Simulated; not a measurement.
The polonium ion Po1.3+, 82.7 electrons, occupied as [Hg] 6p(1/2: 2, 3/2: 0.7) (fractional occupations, a model configuration). All-electron calculation, Dirac Kohn-Sham, PBE, spin-unpolarised, spherical densities, point nucleus. Program: a radial shooting solver on a logarithmic mesh with Libxc functionals.

Normalised radial functions P(r) = r R(r) (large component), r in bohr:

```
   r/bohr * 5p1/2, o 5d5/2, + 6p3/2 (the largest magnitude, 1.28, reaches the edge; | marks zero, & curves that meet)
 0.003175                             &*
 0.004303                             &*
 0.005832                             & *
 0.007967                             o+ *
   0.0108                             o+  *
  0.01463                             o+   *
  0.01983                             |o+    *
  0.02688                             |o+    *
  0.03643                             | &    *
  0.04937                             | + &
  0.06691                           * +     o
  0.09068                     *     + |       o
   0.1229                   *      +  |      o
   0.1666                          *+ | o
   0.2257                       o     | +      *
   0.3059                  o          |   +          *
   0.4146                     o       | + *
   0.5619             *           +   |    o
   0.7615  *                   +      |                o
     1.04        *                  + |                     o
     1.41                   *         |      +         o
    1.911                          *  |        o    +
     2.59                             *   o         +
     3.51                             *o        +
    4.757                             &    +
    6.447                             &+
    8.737                             &
```

5p1/2: eigenvalue -136.46 eV, 3 radial nodes at r = 0.0609, 0.180, 0.439 bohr, <r> = 0.860 bohr, 90 % of the charge inside 1.23 bohr. 5d5/2: eigenvalue -42.176 eV, 2 radial nodes at r = 0.179, 0.506 bohr, <r> = 1.19 bohr, 90 % of the charge inside 1.78 bohr. 6p3/2: eigenvalue -14.128 eV, 4 radial nodes at r = 0.0697, 0.198, 0.466, 1.14 bohr, <r> = 2.69 bohr, 90 % of the charge inside 3.95 bohr.

The calculation behind this took 0.27 s on one thread (processor not recorded).
